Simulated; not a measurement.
Problem. Charge is removed step by step from the 6s level of Hg+, starting from [Xe] 4f14 5d10 6s1. Calculated with a radial shooting solver on a logarithmic mesh with Libxc functionals: scalar-relativistic Kohn-Sham, r2SCAN, spin-unpolarised, spherical densities, finite nucleus; meta-GGA in the generalised Kohn-Sham scheme; Fermi nuclear charge, rms radius 5.4648 fm. At the starting occupation the eigenvalue is -14.632 eV. Estimate the energy to remove one whole electron from this level, the eigenvalue at the end, and how far E(n) bends from a straight line.

Solution. Delta-SCF 18.691 eV; final eigenvalue -22.858 eV; the deviation from the straight line is -1.028 eV at 0.5 electron removed, the largest on the grid computed. Slater's transition state (half an electron removed) gives 18.677 eV. Integrating minus the eigenvalue over the occupation (Janak's theorem) gives 18.700 eV. In this scalar-relativistic scheme the density is built from large components alone, so the theorem holds only approximately. The mean slope of the eigenvalue, de/dn, is 8.23 eV per electron. Ionisation energy of Hg+ in the NIST Atomic Spectra Database: 18.757 eV (measured).

Beside tabulated values, note that spin-unpolarised runs miss the spin-polarisation part of the exchange energy of open shells.

Run times: 5 timed runs behind this took 0.17 to 0.18 s of wall time each (median 0.17 s), on one thread (processor not recorded).
